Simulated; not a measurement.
Results of a calculation; reference values are marked as such.
Question: Lv, configuration [Rn] 5f14 6d10 7s2 7p4 (a chosen configuration; the ground configuration is not known). Code: a radial shooting solver on a logarithmic mesh with Libxc functionals. Model: Dirac Kohn-Sham, BLYP, spin-unpolarised, spherical densities, finite nucleus; open shells fill j = l - 1/2 first; Fermi nuclear charge, rms radius 6.12 fm (estimated from 0.836 A^(1/3) + 0.57 fm). Some entries of the table are withheld. Estimate them.

orbital,occ.,eigenvalue (hartree),r(max) (bohr)
1s1/2,2,-7753.860,(1)
2s1/2,2,(2),0.03223
2p1/2,2,-1570.171,0.02032
2p3/2,4,-1080.629,0.03314
3s1/2,2,-433.6392,0.09351
3p1/2,2,-415.5483,0.08445
3p3/2,4,-296.4368,0.1091
3d3/2,4,-266.6909,0.08219
3d5/2,6,-247.3394,0.08808
4s1/2,2,-126.2863,0.2075
4p1/2,2,-117.0858,0.2012
4p3/2,4,-82.74381,0.2460
4d3/2,4,-68.15271,0.2320
4d5/2,6,-62.84251,0.2432
4f5/2,6,-43.74906,0.1976
4f7/2,8,-42.16831,0.2023
5s1/2,2,-34.10230,0.4116
5p1/2,2,-29.85832,0.4134
5p3/2,4,-19.76100,0.4962
5d3/2,4,-13.50884,0.5097
5d5/2,6,-12.11927,0.5322
6s1/2,2,-6.86991,0.8033
6p1/2,2,-5.24765,0.8356
5f5/2,6,-4.65585,0.5619
5f7/2,8,-4.34238,0.5737
6p3/2,4,-2.94256,1.023
6d3/2,4,-1.01984,1.182
6d5/2,6,-0.81606,1.250
7s1/2,2,-0.73170,1.754
7p1/2,2,-0.35229,1.995
7p3/2,2,-0.12926,2.766

Answer: 
(1) 1s1/2 r(max) (bohr): 0.004763
(2) 2s1/2 eigenvalue (hartree): -1604.178

Run time: the run behind this took 0.27 s of wall time on one thread of Intel Xeon Platinum 8488C. The host was shared with other jobs, which can slow a run.
